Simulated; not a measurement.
Reactions of C$_{2}$H$_{7}$NSn, SMILES `C=[N][SnH2][CH3]`.

Calculated with an electronic-structure code (gas phase, PBE0-D4/def2-TZVP geometries, no zero-point term in ΔE). CBS: MP2 limit from def2 TZ/QZ plus the TZ coupled-cluster correction, frozen cores. This one scheme is used for every species. DFT in def2-TZVPP. Elements past krypton have def2 core potentials. For Sn outer-core shells are correlated without core-valence functions, which leaves a few kJ/mol of doubt a bond. Scalar relativity is left out up to krypton. Each species was taken in one conformer, which may not be the lowest.

| reaction | ωB97M-V (kcal/mol) | MP2/CBS(def2) (kcal/mol) | CCSD(T)/CBS(def2) (kcal/mol) |
| --- | --- | --- | --- |
| `C=[N][SnH2][CH3]` + `C#CNCN` → `C#CN(C)CN` + `C=[N][SnH3]` | 10.7 | 13.0 | 12.3 |
| `C=[N][SnH2][CH3]` + `BCCl` → `[CH3][SnH2][CH2]Cl` + `BN=C` | -24.6 | -23.9 | -23.8 |
| `C=[N][SnH2][CH3]` + `FBF` → `CB(F)F` + `C=[N][SnH3]` | -6.9 | -2.9 | -4.4 |
| `C=[N][SnH2][CH3]` + CH₃SH → `C[S][SnH2][CH3]` + `C=N` | -15.5 | -16.1 | -15.8 |
| `C=[N][SnH2][CH3]` + `[SiH3]Cl` → `[CH3][SnH2][SiH2]Cl` + `C=N` | -7.2 | -5.9 | -6.9 |
| `C=[N][SnH2][CH3]` + `C[CH2][AlH][AlH2]` → `[CH3][SnH2][AlH2]` + `C=[N][AlH][CH2]C` | -32.0 | -31.2 | -29.2 |
| `C=[N][SnH2][CH3]` + `[AlH2][O]C[SiH3]` → `[CH3][SnH2][O][AlH2]` + `C=NC[SiH3]` | -22.0 | -24.2 | -23.2 |
| `C=[N][SnH2][CH3]` + `C[O][Zn][OH]` → `C=[N][SnH]([CH3])[OH]` + `C[O][ZnH]` | -2.4 | -0.6 | -0.9 |

Largest T1 diagnostic: 0.017, for `C[O][Zn][OH]`.

Wall-clock times of runs on species here (4 to 14 atoms): PBE0-D4/def2-TZVPP single point (23 runs), 0.35 to 6 s each; wB97M-V/def2-TZVPP single point (23 runs), 1.1 to 22 s each; PBE0-D4/def2-TZVP relaxation (23 runs), 2.7 s to 2.5 min each; CCSD(T)/def2-TZVPP single point (21 runs), 1.4 s to 16 min each. They ran on 2 to 4 threads of various AMD EPYC, Arm Neoverse and Intel Xeon processors (where recorded). Some hosts were shared, so the times are rough. The program was a development build.
